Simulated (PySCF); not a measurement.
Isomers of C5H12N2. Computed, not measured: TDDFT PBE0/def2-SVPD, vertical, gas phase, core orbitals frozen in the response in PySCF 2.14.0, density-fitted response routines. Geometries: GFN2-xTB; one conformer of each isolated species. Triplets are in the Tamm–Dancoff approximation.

A. `C/N=C\[C@@H](C)NC`
B. `CCNNC1CC1`
C. `C1C(C1)[C@@H](CN)N`
D. `CN1CCCN1C`

Lowest singlet levels (six at most, fewer where fewer were computed) with oscillator strengths:

1. 222 nm (f 0.014); 198 nm (f 0.017); 194 nm (f 0.008); 191 nm (f 0.024); 189 nm (f 0.002); 174 nm (f 0.004); T1 5.35 eV
2. 200 nm (f 0.017); 193 nm (f 0.027); 189 nm (f 0.012); 181 nm (f 0.001); 181 nm (f 0.013); 179 nm (f 0.002); T1 6.01 eV
3. 217 nm (f 0.005); 204 nm (f 0.009); 191 nm (f 0.010); 186 nm (f 0.002); 182 nm (f 0.006); 181 nm (f 0.014); T1 5.63 eV
4. 261 nm (f 0.001); 218 nm (f 0.001); 206 nm (f 0.002); 192 nm (f 0.006); 181 nm (f 0.023); 180 nm (f 0.006); T1 4.00 eV

**Question.** Match each spectrum to its molecule.

**Answer.** 1 = B, 2 = C, 3 = D, 4 = A.
- A: S1 at 4.75 eV, HOMO→LUMO (81%), HOMO-1→LUMO (16%); Löwdin shares by element: HOMO nitrogen 56%, carbon 17% or more (atoms not listed hold the other 28%); LUMO carbon 42% or more, nitrogen 31% or more (atoms not listed hold the other 27%); HOMO -6.50 and LUMO 0.04 eV.
- B: S1 at 5.59 eV, HOMO→LUMO (96%); Löwdin shares by element: HOMO nitrogen 60%, carbon 18% or more (atoms not listed hold the other 22%); LUMO hydrogen 30% or more, carbon 21% or more (atoms not listed hold the other 49%); HOMO -6.14 and LUMO 0.70 eV.
- C: S1 at 6.21 eV, HOMO→LUMO (72%), HOMO→LUMO+3 (18%); Löwdin shares by element: HOMO nitrogen 60% or more, carbon 19% or more, hydrogen 6% or more (atoms not listed hold the other 16%); LUMO hydrogen 20% or more, carbon 11% or more, nitrogen 8% or more (atoms not listed hold the other 61%); HOMO -6.58 and LUMO 0.76 eV.
- D: S1 at 5.71 eV, HOMO→LUMO (98%); Löwdin shares by element: HOMO nitrogen 65%, carbon 12% or more (atoms not listed hold the other 22%); LUMO carbon 39% or more (atoms not listed hold the other 61%); HOMO -6.18 and LUMO 0.64 eV.
B and D have S1 within 0.13 eV of each other; their strongest listed levels stand at 6.48 eV (f 0.024) and 6.86 eV (f 0.014).

Timing: 4 timed runs behind this (TDDFT PBE0/def2-SVPD; inputs of 19 atoms) took 47 s to 2.2 min of wall time each, on one thread of Arm Neoverse V1 or Intel Xeon at 2.5 GHz (where recorded). Some hosts were shared with other jobs, which can slow a run.
